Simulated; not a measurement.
Values are calculated unless marked as measured or tabulated.
The beryllium ion Be3+, 1 electrons, occupied as 2s1 (not the ground configuration). Level of theory: Dirac Kohn-Sham, PBEsol, spin-unpolarised, spherical densities, finite nucleus; Fermi nuclear charge, rms radius 2.519 fm (a radial shooting solver on a logarithmic mesh with Libxc functionals).

Spin-orbit splittings of the eigenvalues, e(l+1/2) - e(l-1/2), with zeta = 2 splitting/(2l+1) and mean radii in bohr:

| shell | occ. | splitting (eV) | zeta (eV) | <r> j=l-1/2 | <r> j=l+1/2 |
|---|---|---|---|---|---|
| 2p | 0 | 0.01057 | 0.007049 | 1.290 | 1.291 |
| 3d | 0 | 0.001005 | 0.0004019 | 2.745 | 2.745 |

The calculation behind this took 0.04 s on one thread of Intel Xeon Platinum 8375C. The host was shared, so the time is rough.
